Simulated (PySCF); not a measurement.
Consider 2,2,2-trifluoroethyl acetate, `CC(=O)OCC(F)(F)F` (C4H5F3O2). Coordinates in Å; atoms count from 1 in this order:
```
C    -2.4078    0.1031   -0.1650
C    -1.0727   -0.5709   -0.1692
O    -0.7860   -1.5748   -0.7567
O    -0.1965    0.1157    0.6070
C     1.1315   -0.3422    0.6357
C     1.9984    0.5637   -0.2110
F     2.0193    1.8102    0.2596
F     3.2515    0.1069   -0.2202
F     1.5612    0.6140   -1.4682
H    -3.1193   -0.4875   -0.7517
H    -2.7656    0.2224    0.8675
H    -2.3084    1.1110   -0.5938
H     1.4934   -0.3042    1.6721
H     1.2030   -1.3660    0.2416
```

These are calculated values, ωB97X-D3(BJ)/ma-def2-TZVP in PySCF (grid level 2) at geometries from PBE0-D3(BJ)/def2-SVP. ωB97X-D3(BJ) is ωB97X-V with D3(BJ) in place of VV10. Thermal corrections: PBE0-D3(BJ)/def2-SVP frequencies, unscaled, ideal gas at 298.15 K and 1 bar, quasi-RRHO entropy.

(1) What are the vertical and the adiabatic ionisation energy for forming the radical cation?

(2) Where does the unpaired spin of the relaxed radical cation sit?

(3) What oxidation potential follows in acetonitrile (IEF-PCM), given that Fc+/Fc comes at 4.54 V absolute with this functional and basis?

(4) How far is −ε(HOMO) from the vertical value by ΔSCF?

Answers

(1) 11.00 eV vertical and 10.51 eV adiabatic, the latter with zero-point energy.

(2) O3 (carboxyl C=O oxygen) 0.91, C1 (carbon α to the carbonyl-type group) 0.09 (intrinsic atomic orbital populations).

(3) In the gas phase ΔG of oxidation is 10.486 eV, and solvation is -25.0 kJ/mol for the parent and -252.5 kJ/mol for the product, so the absolute potential is 8.13 V, or 3.58 V against Fc+/Fc. Fc+/Fc in acetonitrile, 4.54 V, is ωB97X-D3(BJ)/ma-def2-TZVP on PBE0-D3(BJ)/def2-SVP structures with GFN2-xTB thermal terms. Benchmark calculations put it near 5.0 V in acetonitrile and DMSO, so it is about 0.5 V low, and the value against it can read up to that much too high. The solvent is electrostatics only, on gas-phase structures; the absolute scale refers to an electron at rest in vacuum.

(4) −ε(HOMO) = 11.11 eV, which is 0.10 eV above the ΔSCF value.

Differences come from unrounded values, so a last digit can differ from that of the printed terms.

Run time: a run of the PySCF calculation behind this (14 atoms in its input) took 42 min on one thread of Intel Xeon Platinum 8488C, with a peak memory of 1.7 GiB. The host was shared, so the time is rough.
